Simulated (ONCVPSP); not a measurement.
**PBE ONCV dataset for Ba, scalar-relativistic all-electron reference.**

ONCVPSP 4.0.1 input, shortened (lines: element, Z, core and valence counts, functional; n l f; lmax; l rc ep ncon nbas qcut; lloc lpopt rc5 dvloc0; l nproj debl; icmod fcfact rcfact), PBE, scalar-relativistic:

```
  Ba 56.00    9    4        4      upf
    1    0    2.00
    2    0    2.00
    2    1    6.00
    3    0    2.00
    3    1    6.00
    3    2   10.00
    4    0    2.00
    4    1    6.00
    4    2   10.00
    5    0    2.00
    5    1    6.00
    6    0    1.00
    6    1    1.00
    2
    0    3.15    0.00    5    8    3.90
    1    3.60    0.00    3    7    4.00
    2    3.70    0.14    4    7    2.80
    4    5    2.55    1.00
    0    2    3.10
    1    2    0.60
    2    3    1.40
    3    6.00    1.20
```

In the d channel the program set the typed energies aside and used -0.104, 1.296, 2.696 Ha.

All-electron outer shells of the reference configuration (PBE, scalar-relativistic, ld1.x):

| shell | level (eV) | outermost node (bohr) | outermost maximum (bohr) |
| --- | --- | --- | --- |
| 4d | -90.85 | 0.32 | 0.70 |
| 5s | -34.83 | 0.80 | 1.47 |
| 5p | -19.86 | 0.86 | 1.67 |
| 6s | -3.81 | 1.96 | 4.10 |
| 6p | -1.74 | 2.35 | 5.34 |

Task: Estimate the cutoffs (Ha) at which the residual kinetic energy of the hardest occupied pseudo-wave falls to 1 and 0.1 mHa per electron.

Result: 5.1 Ha and 6.8 Ha.

Task: What does a ghost test show?

Result: No bound ghost flagged; no localised positive-energy state flagged.

Task: Tests: 5s2 5p6 6s2 6p0; 5s2 5p6 6s1 6p0; 5s2 5p6 6s0 6p0; 5s2 5p5 6s2 6p0. Which has the largest error in its energy relative to the reference configuration, and how large is it?

Result: 5s2 5p5 6s2 6p0, with -34 meV (all-electron minus pseudo) on +21.25 eV.

Run time: the ONCVPSP run behind this took 11 s on one thread (processor not recorded).
